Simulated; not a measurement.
Pd XXXIII, 14 electrons, occupied as [Ne] 3s2 3p2.

Method: scalar-relativistic Kohn-Sham, r2SCAN, spin-polarised, spherical densities, finite nucleus; open shells are filled with parallel spins first (spin-orbit coupling, left out, can overturn this in heavy ions); meta-GGA in the generalised Kohn-Sham scheme; Fermi nuclear charge, rms radius 4.5318 fm; computed with a radial shooting solver on a logarithmic mesh with Libxc functionals.

Energy parts (eV):
total: -115637.325
kinetic: 120677.049
electron-nucleus: -250969.875
Hartree: 17054.686
exchange-correlation: -2399.184

Orbitals (lengths in bohr, moments of r in powers of bohr):
orbital  occ.  eigenvalue (eV)     <r^2>      <r^4>
1s up       1        -25973.88  0.001371  4.883e-06
1s down     1        -25967.89  0.001370  4.880e-06
2s up       1        -5228.233   0.02183  0.0008090
2s down     1        -5225.427   0.02179  0.0008041
2p up       3        -4876.788   0.01710  0.0005706
2p down     3        -4871.203   0.01709  0.0005684
3s up       1        -2025.067    0.1267    0.02335
3s down     1        -2004.859    0.1275    0.02367
3p up       2        -1910.806    0.1209    0.02203
3p down     0        -1890.686    0.1216    0.02233
3d up       0        -1765.957   0.09517    0.01494
3d down     0        -1749.851   0.09496    0.01494
4s up       0        -1038.616    0.4448     0.2722
4s down     0        -1023.257    0.4349     0.2616

The highest occupied level is 3p up at -1910.8 eV. The electron density at the nucleus is 1.368e+05 e/bohr^3 (large components only).

Run time: the run behind this took 0.16 s of wall time on one thread of Arm Neoverse N1. The host was shared with other jobs, which can slow a run.
